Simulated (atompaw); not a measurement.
# Which change was made? (Ac, PAW (atompaw))

| Property | Result |
| --- | --- |
| Element | Ac (Z = 89) |
| Generator | atompaw 4.2.0.5 |
| Type | PAW |
| Functional | PBE |
| Relativity | scalar-relativistic |
| Frozen core | [Xe] 4f14 5d10 6s2 |
| Valence charge | 9 |
| Reference configuration | 5f0 6p6 6d1 7s1.5 7p0 (charge +0.5) |
| Partial waves | 7s (bound): rc 3.00 bohr; 7s channel at 4.8 Ry: rc 3.00 bohr; 6p (bound): rc 3.00 bohr; 7p (bound, empty): rc 2.65 bohr; 6d (bound): rc 3.00 bohr; 6d channel at 0.6 Ry: rc 3.00 bohr; 5f (bound, empty): rc 3.00 bohr; 5f channel at 3.8 Ry: rc 3.00 bohr |
| Local potential | vpsmatchnc scheme with l = 4 at 1 Ry, radius 2.40 bohr |
| Core correction | smooth core density matched at 2.80 bohr |
| Augmentation charge | sinc compensation charge, radius 2.55 bohr; PAW radius 3.00 bohr; waves and projectors: custom rrkj gramschmidtortho |

Cutoffs, loose and tight: the cutoffs (Ry, on a coarse ladder) from which the occupation-weighted sum of valence levels, in a spherical-Bessel basis at the reference potential, stays within 10 and 1 mRy of its value at 400 Ry. They see the waves, projectors and local potential, not the compensation charge or the core.

The base gives: outcome: generated; cutoff, loose: 10 Ry; cutoff, tight: 15 Ry; bound ghosts: s, p.

Task: After one change the result is: outcome: failed: atompaw: The overlap operator has at least one negative eigenvalue!. Which change was it?
A. core [Rn], valence charge 3; reference 5f0 6d1 7s1 7p0; waves now 7s (bound): rc 3.00 bohr; 7s channel at 0.3 Ry: rc 3.00 bohr; 7p (bound): rc 3.00 bohr; 7p channel at 4.6 Ry: rc 3.00 bohr; 6d (bound): rc 3.00 bohr; 6d channel at 0.3 Ry: rc 3.00 bohr; 5f (bound): rc 2.20 bohr; 5f channel at 0.8 Ry: rc 3.00 bohr; local potential vpsmatchnc scheme with l = 4 at 1 Ry, radius 2.20 bohr; core correction smooth core density matched at 2.60 bohr; augmentation sinc compensation charge, radius 2.85 bohr; PAW radius 3.00 bohr; waves and projectors: custom rrkj gramschmidtortho
B. augmentation sinc compensation charge, radius 2.55 bohr; PAW radius 3.00 bohr; waves and projectors: custom polynom2 7 10 vanderbiltortho
C. local potential troulliermartins scheme with l = 4 at 1 Ry, radius 2.40 bohr

Result: A. The others give: augmentation sinc compensation charge, radius 2.55 bohr; PAW radius 3.00 bohr; waves and projectors: custom polynom2 7 10 vanderbiltortho → outcome: generated; cutoff, loose: 18 Ry; cutoff, tight: 40 Ry; bound ghosts: s, p | local potential troulliermartins scheme with l = 4 at 1 Ry, radius 2.40 bohr → outcome: generated; cutoff, loose: 10 Ry; cutoff, tight: 15 Ry; bound ghosts: s.

Timing: 4 timed runs behind this (1 unconverged or failed) lasted 8.9 to 10 s of wall time each, on one thread (processor not recorded).
